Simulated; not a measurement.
The cluster Ge₃C₄. Total charge 0; singlet. Geometry PBE0-D4/def2-SVP; atoms count from 1.

```xyz
7

Ge    1.683    1.360   -0.186
Ge   -1.685   -1.365   -0.132
Ge    0.007    0.021    1.471
C     1.322   -0.636   -0.286
C     0.341   -1.431   -0.269
C    -1.326    0.628   -0.291
C    -0.343    1.422   -0.307
```

The structure comes from a short search, and lower isomers may exist.

Question: Estimate the Mulliken populations from the PBE0/def2-TZVP orbitals of the program.

Answer: 
```
atom  charge (e)
 Ge1        0.26
 Ge2        0.26
 Ge3        0.20
  C4       -0.18
  C5       -0.18
  C6       -0.18
  C7       -0.18
```
Mulliken values and Mayer orders depend strongly on the basis.

Question: And the Mayer bond orders between bonded heavy atoms (over 0.3)?

Answer: Ge1–Ge3 0.46 (2.71 Å); Ge1–C4 0.81 (2.03 Å); Ge1–C7 0.81 (2.03 Å); Ge2–Ge3 0.46 (2.71 Å); Ge2–C5 0.81 (2.03 Å); Ge2–C6 0.81 (2.03 Å); Ge3–C4 0.39 (2.29 Å); Ge3–C5 0.39 (2.29 Å); Ge3–C6 0.39 (2.29 Å); Ge3–C7 0.39 (2.29 Å); C4–C5 2.30 (1.26 Å); C6–C7 2.30 (1.26 Å).
